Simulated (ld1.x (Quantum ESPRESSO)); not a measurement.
# An odd input for ld1.x (Quantum ESPRESSO) 7.5 (americium (Am))

Command:

```bash
ld1.x < Am.in > Am.out
```

Input:

```
&input
   title='Am', zed=95., rel=1, dft='PBE', iswitch=3, dx=0.1,
   config='[Rn] 5f7 6d0 7s2 7p0',
   nld=4, rlderiv=2.90, eminld=-6.0, emaxld=5.0, deld=0.02
 /
 &inputp
   pseudotype=2, tm=.true., lloc=0,
   nlcc=.false.,
   file_pseudopw='Am.UPF', file_wfcaegen='ae.wfc', file_wfcncgen='nc.wfc', file_beta='beta', file_chi='chi'
 /
4
6P  2  1   6.00   0.00  1.55  1.55  0.0
6D  3  2   0.00   0.00  2.65  2.65  0.0
5F  4  3   7.00   0.00  1.40  1.40  0.0
6S  1  0   2.00   0.00  1.75  1.75  0.0
 &test
   configts(1)='5f7 6s2 6p6 6d0 7s2 7p0'
 /
```

Output (end):

```
     s(4F/4F) =  1.000000  <r> =   0.3338  <r2> =    0.1300  r(max) =   0.2582
     s(6P/6P) =  1.000001  <r> =   1.7443  <r2> =    3.4373  r(max) =   1.5622
     s(5F/5F) =  1.000000  <r> =   1.3672  <r2> =    2.4256  r(max) =   0.9475
     s(6D/6D) =  1.000001  <r> =   3.7776  <r2> =   18.0148  r(max) =   2.5757
     s(7S/7S) =  1.000001  <r> =   4.0850  <r2> =   18.9964  r(max) =   3.4768
     s(7P/7P) =  1.000002  <r> =   6.4583  <r2> =   48.1961  r(max) =   5.1868

     ------------------------ End of All-electron run ------------------------

     --------------------- Generating NC pseudopotential ---------------------

      Generating local pot.: lloc=0, matching radius rcloc =   1.7500

      Wfc   6P  rcut= 1.562  Using Troullier-Martins method

      Wfc   6D  rcut= 2.847  Using Troullier-Martins method

      Wfc   5F  rcut= 1.279  Using Troullier-Martins method

     ------------------- End of pseudopotential generation -------------------

     Computing logarithmic derivative in   2.99628

       Warning: n=4, l=3 expected 0 nodes, found 1
       Setting wfc to zero for this iteration
       (This warning will only be printed once per wavefunction)

       Warning: n=2, l=1 expected 0 nodes, found 1
       Setting wfc to zero for this iteration
       (This warning will only be printed once per wavefunction)

       Warning: n=1, l=0 expected 0 nodes, found 1
       Setting wfc to zero for this iteration
       (This warning will only be printed once per wavefunction)

       Warning: n=2, l=0 expected 1 nodes, found 0
       Setting wfc to zero for this iteration
       (This warning will only be printed once per wavefunction)

 %%%%%%%%%%%%%%%%%%%%%%%%%%%%%%%%%%%%%%%%%%%%%%%%%%%%%%%%%%%%%%%%%%%%%%%%%%%%%%
     Error in routine run_pseudo (1):
     Errors in PS-KS equation
 %%%%%%%%%%%%%%%%%%%%%%%%%%%%%%%%%%%%%%%%%%%%%%%%%%%%%%%%%%%%%%%%%%%%%%%%%%%%%%

     stopping ...
```

Task: This input was made by a single change from one that runs to its end. What was changed?

Result: The change: mesh step dx=0.1. The program stops in the test that follows the generation: "run_pseudo: Errors in PS-KS equation".

Of two timed runs behind this (1 unconverged or failed), the shorter lasted 0.69 s of wall time and the longer 6.5 s, on one thread (processor not recorded).
